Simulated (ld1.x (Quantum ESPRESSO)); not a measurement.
## Logarithmic derivatives: Se (Z = 34), TM

| Quantity | Value |
| --- | --- |
| Element | Se |
| Generator | ld1.x (Quantum ESPRESSO) 7.5 |
| Type | norm-conserving Troullier–Martins (Kleinman–Bylander form) |
| Functional | PBE |
| Relativity | fully relativistic |
| Frozen core | [Ne] |
| Valence charge | 24 |
| Reference configuration | 3s2 3p6 3d10 4s2 4p3 (charge +1) |
| Partial waves | 3p (bound): rc 0.55 bohr; 3d (bound): rc 1.10 bohr; 3s (bound): rc 0.70 bohr |
| Local potential | the s channel |
| Core correction | Bessel-smoothed model core inside 0.50 bohr |

Open shells are filled in proportion to 2j + 1 (rel_dist='average').

Occupied shells without a wave of their own: 4p, 4s. They enter only through the test configuration that unscreens the potential, and ld1.x also counts them in the model core charge.

The phase is arctan(r·u′/u) with u = r·R(r), unwrapped; energies in Ry, scanned from -18 to 5 Ry. A pole is an energy at which the radial function vanishes at the test radius. The pseudo phase is shifted by a multiple of π to meet the all-electron one at the reference energy, and phase errors are pseudo minus all-electron; the curves can meet again beyond the range given. Levels narrower than the energy grid can be missing from the lists of poles.

| channel | radius (bohr) | reference energy (Ry) | poles, all-electron | poles, pseudo | unbroken range about the reference energy with phases within 0.05 rad | phase error 1 Ry above the reference energy (rad) |
| --- | --- | --- | --- | --- | --- | --- |
| s | 1.20 | -16.46 | -15.93 | -15.93 | below -1.9 | -0.000 |
| p1/2 | 1.20 | -12.30 | -11.64 | -11.64 | below 1.8 | -0.000 |
| p3/2 | 1.20 | -11.87 | -11.14 | -11.15 | below 2.0 | -0.000 |
| d3/2 | 1.20 | -4.71 | -3.69 | -3.68 | below 3.2 | +0.002 |
| d5/2 | 1.20 | -4.65 | -3.60 | -3.59 | below 3.3 | +0.002 |

A Bessel basis up to 400 Ry misses an occupied level by 0.20 Ry, so cutoffs and ghosts were not judged. The potential misses its own reference levels by up to 0.7 eV. ld1.x takes every shell without a wave as core, so the model core holds the 4p, 4s electrons as well and exchange and correlation see them twice. This cancels in the reference configuration, but the file is broken for other ones, and its errors say nothing about a proper core correction.

Phases in the s channel:

```json
{"E (Ry)": "-18.00", "all-electron": "1.152", "pseudo": "1.151"}
{"E (Ry)": "-17.52", "all-electron": "0.996", "pseudo": "0.995"}
{"E (Ry)": "-17.04", "all-electron": "0.291", "pseudo": "0.286"}
{"E (Ry)": "-16.56", "all-electron": "-1.220", "pseudo": "-1.220"}
{"E (Ry)": "-16.08", "all-electron": "-1.530", "pseudo": "-1.530"}
{"E (Ry)": "-15.60", "all-electron": "-1.630", "pseudo": "-1.630"}
{"E (Ry)": "-15.12", "all-electron": "-1.680", "pseudo": "-1.680"}
{"E (Ry)": "-14.64", "all-electron": "-1.711", "pseudo": "-1.711"}
{"E (Ry)": "-14.16", "all-electron": "-1.733", "pseudo": "-1.734"}
{"E (Ry)": "-13.68", "all-electron": "-1.750", "pseudo": "-1.751"}
{"E (Ry)": "-13.20", "all-electron": "-1.765", "pseudo": "-1.766"}
{"E (Ry)": "-12.72", "all-electron": "-1.778", "pseudo": "-1.778"}
{"E (Ry)": "-12.24", "all-electron": "-1.790", "pseudo": "-1.790"}
{"E (Ry)": "-11.76", "all-electron": "-1.801", "pseudo": "-1.802"}
{"E (Ry)": "-11.28", "all-electron": "-1.811", "pseudo": "-1.813"}
{"E (Ry)": "-10.80", "all-electron": "-1.822", "pseudo": "-1.824"}
{"E (Ry)": "-10.32", "all-electron": "-1.833", "pseudo": "-1.835"}
{"E (Ry)": "-9.84", "all-electron": "-1.844", "pseudo": "-1.846"}
{"E (Ry)": "-9.36", "all-electron": "-1.856", "pseudo": "-1.858"}
{"E (Ry)": "-8.88", "all-electron": "-1.868", "pseudo": "-1.870"}
{"E (Ry)": "-8.40", "all-electron": "-1.881", "pseudo": "-1.884"}
{"E (Ry)": "-7.92", "all-electron": "-1.894", "pseudo": "-1.898"}
{"E (Ry)": "-7.44", "all-electron": "-1.909", "pseudo": "-1.913"}
{"E (Ry)": "-6.96", "all-electron": "-1.925", "pseudo": "-1.931"}
{"E (Ry)": "-6.48", "all-electron": "-1.943", "pseudo": "-1.949"}
{"E (Ry)": "-6.00", "all-electron": "-1.963", "pseudo": "-1.970"}
{"E (Ry)": "-5.52", "all-electron": "-1.985", "pseudo": "-1.993"}
{"E (Ry)": "-5.04", "all-electron": "-2.009", "pseudo": "-2.020"}
{"E (Ry)": "-4.56", "all-electron": "-2.037", "pseudo": "-2.050"}
{"E (Ry)": "-4.08", "all-electron": "-2.070", "pseudo": "-2.085"}
{"E (Ry)": "-3.60", "all-electron": "-2.107", "pseudo": "-2.127"}
{"E (Ry)": "-3.12", "all-electron": "-2.150", "pseudo": "-2.175"}
{"E (Ry)": "-2.64", "all-electron": "-2.202", "pseudo": "-2.234"}
{"E (Ry)": "-2.16", "all-electron": "-2.264", "pseudo": "-2.305"}
{"E (Ry)": "-1.68", "all-electron": "-2.338", "pseudo": "-2.393"}
{"E (Ry)": "-1.20", "all-electron": "-2.430", "pseudo": "-2.503"}
{"E (Ry)": "-0.72", "all-electron": "-2.543", "pseudo": "-2.639"}
{"E (Ry)": "-0.24", "all-electron": "-2.682", "pseudo": "-2.806"}
{"E (Ry)": "0.24", "all-electron": "-2.850", "pseudo": "-3.004"}
{"E (Ry)": "0.72", "all-electron": "-3.044", "pseudo": "-3.223"}
{"E (Ry)": "1.20", "all-electron": "-3.254", "pseudo": "-3.446"}
{"E (Ry)": "1.68", "all-electron": "-3.464", "pseudo": "-3.651"}
{"E (Ry)": "2.16", "all-electron": "-3.656", "pseudo": "-3.828"}
{"E (Ry)": "2.64", "all-electron": "-3.822", "pseudo": "-3.972"}
{"E (Ry)": "3.12", "all-electron": "-3.960", "pseudo": "-4.089"}
{"E (Ry)": "3.60", "all-electron": "-4.071", "pseudo": "-4.182"}
{"E (Ry)": "4.08", "all-electron": "-4.162", "pseudo": "-4.258"}
{"E (Ry)": "4.56", "all-electron": "-4.236", "pseudo": "-4.320"}
```

Run time: the run behind this took 2.4 s of wall time on one thread (processor not recorded).
